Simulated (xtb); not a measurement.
xtb input (GFN1-xTB):

```bash
xtb mol.xyz --gfn 1 --opt tight --chrg 0 --uhf 0
```
mol.xyz:
```
11

C      1.38541386    -1.50387745    -0.21269662
Si    -0.02328002    -0.32851365     0.06006005
C     -1.57195967    -1.12854482     0.69396553
Cl     0.57518609     1.11901126     1.41291735
Cl    -0.45215328     0.61715370    -1.73032927
H      1.10598240    -2.26523358    -0.94361499
H      2.26307064    -0.97434718    -0.58409609
H      1.65083758    -1.99907062     0.72342342
H     -2.35958930    -0.38766610     0.83310426
H     -1.92575953    -1.88046255    -0.01415321
H     -1.38090436    -1.61429959     1.65288520
```

Output:

```
           -------------------------------------------------
          |                Calculation Setup                |
           -------------------------------------------------

           -------------------------------------------------
          |                 G F N 1 - x T B                 |
           -------------------------------------------------

        Reference                      10.1021/acs.jctc.7b00118
      * Hamiltonian:
        H0-scaling (s, p, d)           1.850000    2.250000    2.000000
        zeta-weighting                 0.000000
      * Dispersion:
        s8                             2.400000
        a1                             0.630000
        a2                             5.000000
        s9                             0.000000
      * Repulsion:
        kExp                           1.500000
        rExp                           1.000000
      * Coulomb:
        alpha                          2.000000
        third order                    atomic
        anisotropic                    false
      * Halogen bond correction:
        rad-scale                      1.300000
        damping                        0.440000

          ...................................................
          :                      SETUP                      :
          :.................................................:
          :  # basis functions                  50          :
          :  # atomic orbitals                  47          :
          :  # shells                           25          :
          :  # electrons                        32          :
          :  # halogen bonds                     0          :
          :  max. iterations                   250          :
          :  Hamiltonian                  GFN1-xTB          :
          :  restarted?                      false          :
          :  GBSA solvation                  false          :
          :  PC potential                    false          :
          :  electronic temp.          300.0000000     K    :
          :  accuracy                    1.0000000          :
          :  -> integral cutoff          0.2500000E+02      :
          :  -> integral neglect         0.1000000E-07      :
          :  -> SCF convergence          0.1000000E-05 Eh   :
          :  -> wf. convergence          0.2000000E-04 e    :
          :  Broyden damping             0.4000000          :
          :  net charge                          0          :
          :  unpaired electrons                  0          :
          ...................................................

 iter      E             dE          RMSdq      gap      omega  full diag
   1    -18.1031946 -0.181032E+02  0.778E+00    7.48       0.0  T
   2    -18.1054391 -0.224451E-02  0.466E+00    7.63       1.0  T
   3    -18.1048924  0.546727E-03  0.291E-01    7.68       1.0  T
   4    -18.1060520 -0.115963E-02  0.142E-01    7.75       1.0  T
   5    -18.1061294 -0.773199E-04  0.183E-02    7.75       1.7  T
   6    -18.1061296 -0.254090E-06  0.869E-03    7.75       3.5  T
   7    -18.1061299 -0.251499E-06  0.433E-04    7.75      69.6  T
[...]
         8        2.0000           -0.5070944             -13.7987
         9        2.0000           -0.5069381             -13.7945
        10        2.0000           -0.4961947             -13.5021
        11        2.0000           -0.4865866             -13.2407
        12        2.0000           -0.4826320             -13.1331
        13        2.0000           -0.4752775             -12.9330
        14        2.0000           -0.4637342             -12.6189
        15        2.0000           -0.4555126             -12.3951
        16        2.0000           -0.4302843             -11.7086 (HOMO)
        17                         -0.1478859              -4.0242 (LUMO)
        18                         -0.1428189              -3.8863
        19                         -0.1424859              -3.8772
        20                         -0.1349074              -3.6710
        21                         -0.1009180              -2.7461
        22                         -0.0803840              -2.1874
        23                         -0.0646649              -1.7596
        24                         -0.0635437              -1.7291
        25                         -0.0620976              -1.6898
        26                         -0.0453341              -1.2336
        27                         -0.0412168              -1.1216
       ...                                ...                  ...
        47                          0.9595720              26.1113
      -------------------------------------------------------------
                  HL-Gap            0.2823984 Eh            7.6845 eV
             Fermi-level           -0.2890851 Eh           -7.8664 eV

  Mulliken/CM5 charges         n(s)   n(p)   n(d)
     1C    -0.18494 -0.29481   1.005  3.180  0.000
     2Si    0.34074  0.15006   1.138  1.515  1.006
     3C    -0.18494 -0.29481   1.005  3.180  0.000
     4Cl   -0.11485 -0.06986   1.888  5.236 -0.009
     5Cl   -0.11485 -0.06986   1.888  5.236 -0.009
     6H     0.04219  0.09556   0.958  0.000  0.000
     7H     0.04503  0.09852   0.955  0.000  0.000
     8H     0.04219  0.09556   0.958  0.000  0.000
     9H     0.04503  0.09852   0.955  0.000  0.000
    10H     0.04219  0.09556   0.958  0.000  0.000
    11H     0.04219  0.09556   0.958  0.000  0.000

Wiberg/Mayer (AO) data.
largest (>0.10) Wiberg bond orders for each atom

 ---------------------------------------------------------------------------
     #   Z sym  total        # sym  WBO       # sym  WBO       # sym  WBO
 ---------------------------------------------------------------------------
     1   6 C    3.959 --     2 Si   1.012     8 H    0.952     6 H    0.952
                             7 H    0.947
     2  14 Si   4.935 --     4 Cl   1.339     5 Cl   1.339     3 C    1.012
                             1 C    1.012
     3   6 C    3.959 --     2 Si   1.012    10 H    0.952    11 H    0.952
                             9 H    0.947
     4  17 Cl   1.440 --     2 Si   1.339
     5  17 Cl   1.440 --     2 Si   1.339
     6   1 H    1.001 --     1 C    0.952
     7   1 H    1.001 --     1 C    0.947
     8   1 H    1.001 --     1 C    0.952
     9   1 H    1.001 --     3 C    0.947
    10   1 H    1.001 --     3 C    0.952
    11   1 H    1.001 --     3 C    0.952
 ---------------------------------------------------------------------------

Topologies differ in total number of bonds
Writing topology from bond orders to xtbtopo.mol

 dipole moment from electron density (au)
     X       Y       Z
  -0.0573  -0.8090   0.1479  total (Debye):    2.095

           -------------------------------------------------
          |                Geometry Summary                 |
           -------------------------------------------------

      molecular mass/u    :      129.0604902
   center of mass at/Å    :        0.0088880       0.1254217      -0.0229300
  moments of inertia/u·Å² :        0.2016062E+03   0.2818201E+03   0.3181557E+03
rotational constants/cm⁻¹ :        0.8361664E-01   0.5981701E-01   0.5298549E-01

 * 10 selected distances

     #   Z          #   Z                                           value/Å
     1   6 C        2  14 Si                                      1.9185085
     2  14 Si       3   6 C                                       1.9185085
     2  14 Si       4  17 Cl                                      2.0235577 (max)
     2  14 Si       5  17 Cl                                      2.0235577
     1   6 C        6   1 H                                       1.0946280
     1   6 C        7   1 H                                       1.0957042
     1   6 C        8   1 H                                       1.0946280
     3   6 C        9   1 H                                       1.0957042
Note: The following floating-point exceptions are signalling: IEEE_DENORMAL
normal termination of xtb
     3   6 C       10   1 H                                       1.0946280 (min)
     3   6 C       11   1 H                                       1.0946280

 * 3 distinct bonds (by element types)

   Z      Z             #   av. dist./Å        max./Å        min./Å
   1 H    6 C           6     1.0949868     1.0957042     1.0946280
   6 C   14 Si          2     1.9185085     1.9185085     1.9185085
  14 Si  17 Cl          2     2.0235577     2.0235577     2.0235577

optimized geometry written to: xtbopt.xyz

           -------------------------------------------------
          | TOTAL ENERGY              -17.967949075093 Eh   |
          | GRADIENT NORM               0.000112240698 Eh/α |
          | HOMO-LUMO GAP               7.684450745941 eV   |
           -------------------------------------------------

------------------------------------------------------------------------
------------------------------------------------------------------------
 total:
 SCF:
 ANC optimizer:
```
